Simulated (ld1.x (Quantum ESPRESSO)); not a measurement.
# Br (Z = 35): TM pseudisation with LDA (PZ), scalar-relativistic reference atom.

ld1.x (Quantum ESPRESSO) 7.5 was run on this input:

```
&input
   title='Br', zed=35., rel=1, dft='PZ', iswitch=3,
   config='[Ar] 3d10 4s1.75 4p5.25',
   nld=3, rlderiv=1.75, eminld=-7.0, emaxld=5.0, deld=0.02
 /
 &inputp
   pseudotype=2, tm=.true., lloc=-1, rcloc=1.60,
   nlcc=.true., rcore=0.35,
   file_pseudopw='Br.UPF', file_wfcaegen='ae.wfc', file_wfcncgen='nc.wfc', file_beta='beta', file_chi='chi'
 /
3
4S  1  0   1.75   0.00  1.50  1.50  0.0
4P  2  1   5.25   0.00  1.60  1.60  0.0
3D  3  2  10.00   0.00  0.80  0.80  0.0
 &test
   configts(1)='3d10 4s1.75 4p5.25'
 /
```

Command:

```bash
ld1.x < Br.in > Br.out
```

Output (shortened: banner, matrices, multipoles, cross overlaps and the repeated all-electron block are left out):

```
Program LD1 v.7.5
     --------------------------- All-electron run ----------------------------

     Br
     scalar relativistic calculation

     atomic number is 35.00
     dft =PZ   lsd =0 sic =0 latt =0  beta=0.20 tr2=1.0E-14
     Exchange-correlation= PZ
                           (   1   1   0   0   0   0   0)
     mesh =1213 r(mesh) =  98.95369 a.u. xmin = -7.00 dx = 0.01250
     1 Ry =  13.60569312 eV, c = 137.03599908

     n l     nl                  e(Ry)          e(Ha)          e(eV)
     1 0     1S 1( 2.00)      -977.2634      -488.6317    -13296.3463
     2 0     2S 1( 2.00)      -127.2223       -63.6111     -1730.9475
     2 1     2P 1( 6.00)      -112.3246       -56.1623     -1528.2538
     3 0     3S 1( 2.00)       -17.4628        -8.7314      -237.5932
     3 1     3P 1( 6.00)       -12.7597        -6.3798      -173.6043
     3 2     3D 1(10.00)        -4.9529        -2.4765       -67.3881
     4 0     4S 1( 1.75)        -1.5086        -0.7543       -20.5254
     4 1     4P 1( 5.25)        -0.5996        -0.2998        -8.1580

     final scf error:  5.4E-15 reached in  27 iterations

     Etot =   -5206.000239 Ry,   -2603.000120 Ha,  -70831.241652 eV

     Ekin =    5316.812977 Ry,    2658.406488 Ha,   72338.925754 eV
     Encl =  -12559.300554 Ry,   -6279.650277 Ha, -170877.989178 eV
     Eh   =    2213.938618 Ry,    1106.969309 Ha,   30122.169431 eV
     Exc  =    -177.451280 Ry,     -88.725640 Ha,   -2414.347659 eV

     normalization and overlap integrals

     s(1S/1S) =  1.000000  <r> =   0.0428  <r2> =    0.0025  r(max) =   0.0279
     s(2S/2S) =  1.000000  <r> =   0.1898  <r2> =    0.0425  r(max) =   0.1604
     s(2P/2P) =  1.000000  <r> =   0.1656  <r2> =    0.0336  r(max) =   0.1280
     s(3S/3S) =  1.000000  <r> =   0.5526  <r2> =    0.3514  r(max) =   0.4817
     s(3P/3P) =  1.000000  <r> =   0.5649  <r2> =    0.3741  r(max) =   0.4817
     s(3D/3D) =  1.000000  <r> =   0.5907  <r2> =    0.4332  r(max) =   0.4305
     s(4S/4S) =  1.000000  <r> =   1.6663  <r2> =    3.1914  r(max) =   1.4115
     s(4P/4P) =  1.000000  <r> =   2.0934  <r2> =    5.1738  r(max) =   1.6606

     ------------------------ End of All-electron run ------------------------

     --------------------- Generating NC pseudopotential ---------------------

      Generating local potential from pseudized AE potential:
      Matching radius rcloc =   1.6000

      Local pseudo, rcloc= 1.599 Estimated cut-off energy=     9.71 Ry

      Computing core charge for nlcc:

       r > 0.35 : true rho core
       r < 0.35 : rho core = a sin(br)/r    a=  42.67  b=   4.93

      Integrated core pseudo-charge :   9.37

      Wfc   4S  rcut= 1.484  Using Troullier-Martins method

      Wfc   4P  rcut= 1.599  Using Troullier-Martins method

      Wfc   3D  rcut= 0.794  Using Troullier-Martins method

     ------------------- End of pseudopotential generation -------------------

     Computing logarithmic derivative in   1.75667
     Computing logarithmic derivative in   1.75667
     Computing the partial wave expansion
     R is outside the sphere for l=    0 j= 0.00
     R is outside the sphere for l=    1 j= 0.00
     R is outside the sphere for l=    2 j= 0.00

     ---------------------- Testing the pseudopotential ----------------------

     Br
     scalar relativistic calculation

     atomic number is 35.00   valence charge is 17.00
     dft =PZ   lsd =0 sic =0 latt =0  beta=0.20 tr2=1.0E-14
     mesh =1213 r(mesh) =  98.95369 xmin = -7.00 dx = 0.01250

     n l     nl             e AE (Ry)        e PS (Ry)    De AE-PS (Ry)
     3 2     3D   1(10.00)       -4.95293       -4.95303        0.00010
     1 0     4S   1( 1.75)       -1.50859       -1.50860        0.00001
     2 1     4P   1( 5.25)       -0.59960       -0.59960        0.00000

     eps = 2.1E-15  iter =  6

     Etot =   -5206.000239 Ry,   -2603.000120 Ha,  -70831.241652 eV
     Etotps =  -330.816070 Ry,    -165.408035 Ha,   -4500.981926 eV

     Ekin =     379.538180 Ry,     189.769090 Ha,    5163.880001 eV
     Encl =    -596.747967 Ry,    -298.373983 Ha,   -8119.169710 eV
     Ehrt =     256.316951 Ry,     128.158476 Ha,    3487.369780 eV
     Ecxc =     -66.849792 Ry,     -33.424896 Ha,    -909.537751 eV
     (Ecc =     -24.650972 Ry,     -12.325486 Ha,    -335.393567 eV)
     Epseu=    -303.073442 Ry,    -151.536721 Ha,   -4123.524245 eV

     ---------------------- End of pseudopotential test ----------------------
```

Generation and configuration tests took about 2.2 s on one core of a shared server CPU.

Transferability test of the new file with ld1.x, input:

```
&input
   title='Br', zed=35., rel=1, dft='PZ', iswitch=2,
   config='[Ar] 3d10 4s1.75 4p5.25'
 /
 &test
   file_pseudo='Br.UPF', nconf=10,
   configts(1)='3d10 4s1.75 4p5.25',
   configts(2)='3d10 4s2 4p5',
   configts(3)='3d10 4s2 4p4',
   configts(4)='3d10 4s2 4p3',
   configts(5)='3d10 4s2 4p1',
   configts(6)='3d9 4s2 4p5',
   configts(7)='3d10 4s2 4p4.5',
   configts(8)='3d10 4s2 4p2',
   configts(9)='3d10 4s1.75 4p5.25', lsdts(9)=1,
   configts(10)='3d10 4s2 4p5', lsdts(10)=1
 /
```

```bash
ld1.x < Br.test.in > Br.test.out
```

Pseudopotential blocks of its output, shortened (energy terms left out; the distinct warnings before each block abridged to one line each):

```
     ---------------------- Testing the pseudopotential ----------------------

     n l     nl             e AE (Ry)        e PS (Ry)    De AE-PS (Ry)
     3 2     3D   1(10.00)       -4.95293       -4.95303        0.00010
     1 0     4S   1( 1.75)       -1.50859       -1.50860        0.00001
     2 1     4P   1( 5.25)       -0.59960       -0.59960        0.00000

     eps = 6.6E-16  iter =  6

     Etot =   -5206.000239 Ry,   -2603.000120 Ha,  -70831.241652 eV
     Etotps =  -330.816071 Ry,    -165.408035 Ha,   -4500.981936 eV

     ---------------------- End of pseudopotential test ----------------------

          ---------------------- Testing the pseudopotential ----------------------

     n l     nl             e AE (Ry)        e PS (Ry)    De AE-PS (Ry)
     3 2     3D   1(10.00)       -4.92448       -4.92437       -0.00011
     1 0     4S   1( 2.00)       -1.49361       -1.49368        0.00008
     2 1     4P   1( 5.00)       -0.58851       -0.58859        0.00008

     eps = 7.4E-15  iter =  7

     Etot =   -5206.226989 Ry,   -2603.113494 Ha,  -70834.326738 eV
     Etotps =  -331.042832 Ry,    -165.521416 Ha,   -4504.067182 eV
     dEtot_ae =      -0.226750 Ry
     dEtot_ps =      -0.226761 Ry,   Delta E=       0.000012 Ry

     ---------------------- End of pseudopotential test ----------------------

          Warning: n=3, l=2 expected 0 nodes, found 1
     ---------------------- Testing the pseudopotential ----------------------

     n l     nl             e AE (Ry)        e PS (Ry)    De AE-PS (Ry)
     3 2     3D   1(10.00)       -5.74765       -5.73850       -0.00915  !
     1 0     4S   1( 2.00)       -2.24847       -2.24756       -0.00090
     2 1     4P   1( 4.00)       -1.29619       -1.29567       -0.00052

     eps = 7.2E-16  iter =  9

     Etot =   -5205.292947 Ry,   -2602.646473 Ha,  -70821.618450 eV
     Etotps =  -330.108797 Ry,    -165.054399 Ha,   -4491.358990 eV
     dEtot_ae =       0.707292 Ry
     dEtot_ps =       0.707273 Ry,   Delta E=       0.000019 Ry

     ---------------------- End of pseudopotential test ----------------------

          ---------------------- Testing the pseudopotential ----------------------

     n l     nl             e AE (Ry)        e PS (Ry)    De AE-PS (Ry)
     3 2     3D   1(10.00)       -6.69400       -6.67060       -0.02340  !
     1 0     4S   1( 2.00)       -3.09196       -3.08945       -0.00252
     2 1     4P   1( 3.00)       -2.08969       -2.08802       -0.00167

     eps = 3.5E-15  iter = 12

     Etot =   -5203.606627 Ry,   -2601.803313 Ha,  -70798.674895 eV
     Etotps =  -328.423240 Ry,    -164.211620 Ha,   -4468.425815 eV
     dEtot_ae =       2.393613 Ry
     dEtot_ps =       2.392831 Ry,   Delta E=       0.000782 Ry

     ---------------------- End of pseudopotential test ----------------------

          ---------------------- Testing the pseudopotential ----------------------

     n l     nl             e AE (Ry)        e PS (Ry)    De AE-PS (Ry)
     3 2     3D   1(10.00)       -8.88470       -8.81902       -0.06569  !
     1 0     4S   1( 2.00)       -4.97632       -4.97003       -0.00630  !
     2 1     4P   1( 1.00)       -3.87099       -3.86650       -0.00450

     eps = 5.8E-15  iter =  9

     Etot =   -5197.684761 Ry,   -2598.842381 Ha,  -70718.103813 eV
     Etotps =  -322.506657 Ry,    -161.253329 Ha,   -4387.926611 eV
     dEtot_ae =       8.315478 Ry
     dEtot_ps =       8.309413 Ry,   Delta E=       0.006065 Ry

     ---------------------- End of pseudopotential test ----------------------

          ---------------------- Testing the pseudopotential ----------------------

     n l     nl             e AE (Ry)        e PS (Ry)    De AE-PS (Ry)
     3 2     3D   1( 9.00)       -6.69407       -6.80841        0.11434  !
     1 0     4S   1( 2.00)       -2.44625       -2.43696       -0.00928  !
     2 1     4P   1( 5.00)       -1.42985       -1.41634       -0.01352  !

     eps = 6.5E-15  iter = 25

     Etot =   -5200.439747 Ry,   -2600.219874 Ha,  -70755.587305 eV
     Etotps =  -325.193319 Ry,    -162.596659 Ha,   -4424.480502 eV
     dEtot_ae =       5.560492 Ry
     dEtot_ps =       5.622752 Ry,   Delta E=      -0.062260 Ry

     ---------------------- End of pseudopotential test ----------------------

          ---------------------- Testing the pseudopotential ----------------------

     n l     nl             e AE (Ry)        e PS (Ry)    De AE-PS (Ry)
     3 2     3D   1(10.00)       -5.31894       -5.31496       -0.00397
     1 0     4S   1( 2.00)       -1.85832       -1.85799       -0.00033
     2 1     4P   1( 4.50)       -0.93016       -0.93001       -0.00015

     eps = 9.4E-15  iter =  8

     Etot =   -5205.848489 Ry,   -2602.924244 Ha,  -70829.176979 eV
     Etotps =  -330.664274 Ry,    -165.332137 Ha,   -4498.916639 eV
     dEtot_ae =       0.151751 Ry
     dEtot_ps =       0.151797 Ry,   Delta E=      -0.000046 Ry

     ---------------------- End of pseudopotential test ----------------------

          ---------------------- Testing the pseudopotential ----------------------

     n l     nl             e AE (Ry)        e PS (Ry)    De AE-PS (Ry)
     3 2     3D   1(10.00)       -7.74383       -7.70131       -0.04252  !
     1 0     4S   1( 2.00)       -4.00545       -4.00095       -0.00451
     2 1     4P   1( 2.00)       -2.95199       -2.94883       -0.00316

     eps = 2.0E-15  iter = 13

     Etot =   -5201.091420 Ry,   -2600.545710 Ha,  -70764.453772 eV
     Etotps =  -325.910008 Ry,    -162.955004 Ha,   -4434.231560 eV
     dEtot_ae =       4.908819 Ry
     dEtot_ps =       4.906062 Ry,   Delta E=       0.002756 Ry

     ---------------------- End of pseudopotential test ----------------------

          BEWARE! Errors in PS-KS equations
     ---------------------- Testing the pseudopotential ----------------------

     n l     nl             e AE (Ry)        e PS (Ry)    De AE-PS (Ry)
     3 2     3D   1( 5.00)       -4.95676       -4.95592       -0.00085
     1 0     4S   1( 1.00)       -1.53290       -1.53329        0.00039
     2 1     4P   1( 3.00)       -0.62100       -0.62130        0.00030
     3 2     3D   2( 5.00)       -4.94598       -4.94723        0.00125
     1 0     4S   2( 0.75)       -1.48064       -1.48023       -0.00040
     2 1     4P   2( 2.25)       -0.57519       -0.57487       -0.00033

     eps = 6.0E-15  iter = 13

     Etot =   -5206.012077 Ry,   -2603.006039 Ha,  -70831.402714 eV
     Etotps =  -330.828075 Ry,    -165.414038 Ha,   -4501.145269 eV
     dEtot_ae =      -0.011838 Ry
     dEtot_ps =      -0.012005 Ry,   Delta E=       0.000167 Ry

     ---------------------- End of pseudopotential test ----------------------

          BEWARE! Errors in PS-KS equations
     ---------------------- Testing the pseudopotential ----------------------

     n l     nl             e AE (Ry)        e PS (Ry)    De AE-PS (Ry)
     3 2     3D   1( 5.00)       -4.92715       -4.92610       -0.00105
     1 0     4S   1( 1.00)       -1.51583       -1.51628        0.00044
     2 1     4P   1( 3.00)       -0.60906       -0.60940        0.00034
     3 2     3D   2( 5.00)       -4.91822       -4.91918        0.00095
     1 0     4S   2( 1.00)       -1.46743       -1.46708       -0.00035
     2 1     4P   2( 2.00)       -0.56451       -0.56428       -0.00022

     eps = 8.0E-15  iter =  9

     Etot =   -5206.238111 Ry,   -2603.119055 Ha,  -70834.478057 eV
     Etotps =  -331.054099 Ry,    -165.527049 Ha,   -4504.220478 eV
     dEtot_ae =      -0.237871 Ry
     dEtot_ps =      -0.238028 Ry,   Delta E=       0.000157 Ry

     ---------------------- End of pseudopotential test ----------------------
```
